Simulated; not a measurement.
Results at the PBE0-D4/def2-TZVP geometry: HOMO energy (PBE0/def2-TZVPP) -7.39 eV; HOMO energy (ωB97M-V/def2-TZVPP) -9.42 eV; LUMO energy (PBE0/def2-TZVPP) -0.23 eV.

Each molecule was computed in one conformer, which needn't be the lowest.

Task: Which molecule gave them?
A. `C[SiH2][SiH2][AsH2]`
B. `C=C1NCO1`
C. `CNC[TeH]`
D. `C=NC(=N)OC`

Result: A. The others give `C=NC(=N)OC`: -7.87, -10.13, -1.53; `C=C1NCO1`: -6.07, -8.29, 0.99; `CNC[TeH]`: -6.09, -8.21, -0.58.

Wall-clock times of runs on species here: PBE0-D4/def2-TZVP vibrational analysis (3 runs), 2.3 to 2.6 min each. They ran on 2 to 4 threads of Arm Neoverse V2 (where recorded). Some shared hosts; development build.
